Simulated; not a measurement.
Program: an electronic-structure code.

C3H10SSi, SMILES `CCC[SiH2]S` at its PBE0-D4/def2-TZVP geometry, where that method's forces vanish. Total charge 0; spin multiplicity 1.

```
atom   x (Å)   y (Å)   z (Å)
  C1  -0.480  -1.852   1.133
  C2   0.036  -0.865   0.100
  C3  -0.109   0.588   0.542
 Si4   0.561   1.836  -0.680
  S5  -0.417   1.743  -2.587
  H6  -1.539  -1.679   1.344
  H7  -0.371  -2.884   0.791
  H8   0.065  -1.754   2.076
  H9   1.089  -1.080  -0.117
 H10  -0.505  -1.011  -0.842
 H11   0.419   0.749   1.491
 H12  -1.162   0.824   0.732
 H13   0.312   3.226  -0.219
 H14   2.023   1.627  -0.861
 H15   0.077   0.534  -2.905
```

(1) For each bond, give half the difference of the two atoms' forces along it (eV/Å; positive pushes the atoms apart) under PBE-D4, r2SCAN-D4, B3LYP-D4, ωB97M-V in def2-TZVPP. (Estimate.)

## Answers

(1) The calculation gave: 
```
   bond  length (Å)  PBE-D4  r2SCAN-D4  B3LYP-D4  ωB97M-V
  C1–C2       1.520    0.02       0.11      0.18     0.17
  C1–H6       1.093    0.11      -0.03     -0.06    -0.07
  C1–H7       1.093    0.10      -0.04     -0.07    -0.09
  C1–H8       1.093    0.11      -0.04     -0.06    -0.07
  C2–C3       1.526    0.01       0.12      0.17     0.17
  C2–H9       1.096    0.11      -0.04     -0.09    -0.10
 C2–H10       1.096    0.11      -0.04     -0.11    -0.11
 C3–Si4       1.871   -0.01      -0.02      0.04     0.00
 C3–H11       1.098    0.11      -0.03     -0.08    -0.08
 C3–H12       1.096    0.11      -0.02     -0.08    -0.07
 Si4–S5       2.144    0.12       0.04      0.18     0.08
Si4–H13       1.485    0.08      -0.03     -0.13    -0.13
Si4–H14       1.489    0.06      -0.03     -0.12    -0.13
 S5–H15       1.344    0.25       0.01     -0.03    -0.09
```

B3LYP here is the variant with VWN-RPA as its local correlation; programs differ in this.

Wall-clock times of runs on this molecule (15 atoms): PBE0-D4/def2-TZVPP single point, 2 s; PBE-D4/def2-TZVPP single point, 2.6 s; r2SCAN-D4/def2-TZVPP single point, 2.6 s; B3LYP-D4/def2-TZVPP single point, 3.1 s; wB97M-V/def2-TZVPP single point, 3.5 s; PBE0-D4/def2-TZVP relaxation, 12 s. They ran on one NVIDIA H100 GPU, with 2 threads of AMD EPYC 7R13. The hosts and some GPUs were shared, and the program was a development build.
